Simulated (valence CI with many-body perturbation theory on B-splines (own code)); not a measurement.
The numbers below are computed, except where a source is named.
# Sensitivity of CI+MBPT for Ds XLVI

Level of theory: relativistic CI+MBPT: five valence electrons over a frozen Dirac-Fock core [Kr] 4d10 4f14, radial functions for each j: 6 s, 6 p, 5 d, 3 f, 1 g, with the one-electron correlation potential Σ1, the two-electron term Σ2, the three-electron term Σ3, Breit, model QED; selected CI, second order for the rest, scaled by the run's own slope (own B-spline code, finite nucleus).

No measured spectrum was set against this ion. As an estimate, large intervals hold to a few tenths of a per cent, small ones and those within an open d or f shell to about a per cent. The list stops below the first excitations out of the core. The start configuration was taken from a lighter ion of the sequence.

The reference run has the lowest level (5s^2 5p1/2^2 5p3/2) J=3/2 and an ionisation energy of 1843.74 eV. Its largest variational space holds 10000 state functions.

Levels are named by their leading jj configuration (3d3/2^4 stands for four electrons in 3d with j = 3/2), which in mixed levels can hold well under half, so a name can repeat and another be missing.

Changed runs:
A. correlating orbitals by l 3 3 3 2 1 → 5 1 3 0 3
B. core polarisation of operators on → off
C. correlating orbitals by l 3 3 3 2 1 → 4 4 5 3 0
D. logarithmic knot step 0.27 → 1.1 (bad on purpose)

Excitation energies of the reference run in cm⁻¹, and shifts in cm⁻¹:

```
                     Level  Reference      A  B      C       D
(5s^2 5p1/2^2 5d3/2) J=3/2    1315430    -47  0   +532  -17493
(5s^2 5p1/2^2 5d5/2) J=5/2    1687300    -72  0   +724  -15351
(5s^2 5p1/2 5p3/2^2) J=3/2    1866280   -283  0   -170  +19344
(5s^2 5p1/2 5p3/2^2) J=5/2    1900760   -194  0   +131  +19217
(5s^2 5p1/2 5p3/2^2) J=1/2    1948890   -118  0   +263  +19215
(5s 5p1/2^2 5p3/2^2) J=5/2    2739250    -24  0    +22  +16625
(5s 5p1/2^2 5p3/2^2) J=1/2    2842600   +149  0   +343  +16314
(5s 5p1/2^2 5p3/2^2) J=3/2    2849570   +128  0   +278        
    Ionisation energy (eV)    1843.74  -0.04  0  -0.07   -1.85
```

A blank means that the level has no clear partner in that run.

No effect on these energies: B.

Timing: 5 timed runs behind this needed 65 s to 1.9 min of wall time each (median 98 s), on one thread of Arm Neoverse N1. The hosts were shared, so the times are rough.
